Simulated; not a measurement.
Cost and result up the ladder for cis-Hf(py)2Cl4 (C10H10Cl4HfN2) (27 atoms). Total charge 0; singlet. Geometry: r2SCAN-D4/def2-SVP.

```xyz
27

C    -0.460   -1.559    0.689
C    -1.092   -2.746    0.326
C    -2.486   -2.811    0.383
C    -3.193   -1.681    0.796
C    -2.486   -0.528    1.129
C     0.489    0.867   -1.441
C     1.176    0.665   -2.636
C     2.566    0.799   -2.645
C     3.214    1.124   -1.452
C     2.455    1.295   -0.297
Cl    1.264    3.554    2.057
Cl   -1.476    1.561    3.712
Cl    1.614    0.043    2.638
Cl   -1.710    2.560    0.282
Hf   -0.063    1.594    1.794
N    -1.141   -0.465    1.078
N     1.114    1.169   -0.289
H     0.630   -1.473    0.694
H    -0.492   -3.604    0.015
H    -3.012   -3.732    0.113
H    -4.283   -1.682    0.863
H    -3.001    0.382    1.447
H    -0.602    0.809   -1.396
H     0.620    0.418   -3.544
H     3.134    0.656   -3.568
H     4.299    1.247   -1.407
H     2.924    1.539    0.660
```

The program on 2 threads of AMD EPYC 7R13 on a shared host and a share (18 GiB) of an NVIDIA H100 80GB HBM3. Times are rough, and most runs start from the orbitals of an earlier one. No level here is sound enough to serve as a yardstick. Binding counts from free atoms at the same level (C triplet, Cl doublet, Hf triplet, N quartet, H doublet; other spins of the atoms weren't run), without zero-point energy or a counterpoise term.

In the def2 sets Hf takes a core potential; there is no spin–orbit coupling. B3LYP takes the VWN-RPA correlation. Single mean-field runs in def2-TZVP are fitted with def2-universal-jkfit. No other spin state of charge 0 was run.

Run but left out: MP2/def2-TZVP, CCSD(T)/def2-SVP (restricted singlet, unstable towards broken spin symmetry).

```tsv
level	functions	wall time
B3LYP-D4/def2-TZVP	620	3.2 s
PBE0-D4/def2-TZVP	620	3.6 s
PBE-D4/def2-SVP	322	3.9 s
PBE0-D4/def2-SVP	322	5.5 s
PBE-D4/def2-TZVP (with forces)	620	5.5 s
r2SCAN-D4/def2-TZVP	620	5.5 s
```

Question: Estimate what each level gives for the binding energy per atom (eV).

Answer: 
```
                         level  binding energy per atom (eV)                        remarks
            B3LYP-D4/def2-TZVP                          4.82  restricted SCF unstable in HF
             PBE0-D4/def2-TZVP                          4.90  restricted SCF unstable in HF
               PBE-D4/def2-SVP                          5.08  restricted SCF unstable in HF
              PBE0-D4/def2-SVP                          4.97  restricted SCF unstable in HF
PBE-D4/def2-TZVP (with forces)                          5.01  restricted SCF unstable in HF
           r2SCAN-D4/def2-TZVP                          4.87  restricted SCF unstable in HF
```
